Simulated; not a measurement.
Stretching the Al1–H4 bond in Al2Br2H4 (SMILES [AlH2][Br].[AlH2][Br]) (multiplicity 1 held, fragments rigid). Energies count from the point at 1.566 Å.
Geometry at that point (charge 0, multiplicity 1):
```tsv
atom	x (Å)	y (Å)	z (Å)
Al	1.7122	0.0132	-0.0090
Al	-1.7122	-0.0133	-0.0124
Br	-0.0139	1.7980	-0.0054
H	2.4186	0.0267	1.3889
H	2.3937	0.0103	-1.4194
Br	0.0139	-1.7979	0.0153
H	-2.4214	-0.0107	1.3842
H	-2.3908	-0.0267	-1.4241
```

R- and RO- levels are restricted; in cc, def2 and unpolarised 6-31G sets they are followed outwards from rest. U- levels take the lowest unrestricted solution at each point, which mixes spins at long bonds. Active spaces are followed from a long bond inwards. Curves can end on different states.

Correlated levels freeze the cores. Filled d and f shells under p-block atoms count as core.

Programs: an electronic-structure code (Gaussian orbitals). Values without a source in brackets are computed.

| level | energy at R = 5.012 Å (kcal/mol) |
|---|---|
| R-HF/def2-SVP | 160.94 |
| U-MP2/def2-SVP | ___ |
| R-SCS-MP2/def2-SVP | ___ |
| U-CCSD/def2-SVP | 86.61 |
| R-CCSD(T)/def2-SVP | 77.22 |
| U-CCSD(T)/def2-SVP | 86.61 |
| FIC-NEVPT4(SD) on CASSCF(2,2)/def2-SVP | 86.10 |
| FIC-MRCISD on CASSCF(2,2)/def2-SVP | 85.31 |
| FIC-MRCISD+Q on CASSCF(2,2)/def2-SVP | 86.57 |

Restricted coupled cluster breaks down at this length: the R-CCSD(T) value of 77.22 kcal/mol, well below the unrestricted coupled-cluster and multireference values, is a failure of the method on a closed-shell reference and not the bond's true energy.

### Question
What belongs in the gaps?

### Answer

- U-MP2/def2-SVP, energy at R = 5.012 Å (kcal/mol): 83.38
- R-SCS-MP2/def2-SVP, energy at R = 5.012 Å (kcal/mol): 110.67

Doubts at one or more of the structures used: a restricted determinant that unrestricted orbitals would lower (R-HF/def2-SVP, R-SCS-MP2/def2-SVP, R-CCSD(T)/def2-SVP); a spin-contaminated determinant (U-MP2/def2-SVP, U-CCSD/def2-SVP, U-CCSD(T)/def2-SVP); other coupled-cluster roots lie near (R-CCSD(T)/def2-SVP); T1 above 0.05 (R-CCSD(T)/def2-SVP).

The program is a first-principles code.
